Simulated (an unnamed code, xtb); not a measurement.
One start relaxed at several levels (xtb for GFN2-xTB, else the unnamed code in def2-TZVP; the unnamed code runs restricted): [Cl4HSi2]+ (intended: bonds 4 Cl–Si, 1 H–Si, 1 Si–Si), torsions set: Cl1-Si2-Si4-Cl5 = -60 deg.

```xyz
7

Cl     1.6120     1.1950    -1.9777
Si     0.0428     1.0121    -0.8138
Cl    -1.3058     2.4261    -0.9880
Si    -0.1549    -0.8373     0.7311
Cl    -0.1208    -2.5121    -0.3365
Cl     1.3668    -0.6800     2.0029
H     -1.4402    -0.6038     1.3820
```
Charge +1, spin multiplicity 1.

Bonds are judged by distance (1.2 times the sum of covalent radii, 1.32 for bridging hydrogen, 1.5 where pieces are held stiffly; atoms across a flat four-ring of two O, N, S or halogen bridges, and doubly bridged s-block atoms, are not joined).

```csv
level,first stationary point,lowering from it (kcal/mol),final structure,point group,Cl–Si bonds (Å),Si–Si bonds (Å),Si–H bonds (Å),lowest mode (cm⁻¹),"rough cost (core-s, shared machine)"
GFN2-xTB,very flat minimum (lowest mode 4i cm⁻¹; its symmetry is not resolved),0.0,same bonds,Cs,1.961 to 1.988,2.414,1.461,4i,-
PBE,very flat minimum (lowest mode 6i cm⁻¹; its symmetry is not resolved),0.0,same bonds,C1,1.993 to 2.022,2.415,1.482,6i,200
PBE0,very flat minimum (lowest mode 4i cm⁻¹; its symmetry is not resolved),0.0,same bonds,C1,1.972 to 2.006,2.400,1.471,4i,700
```
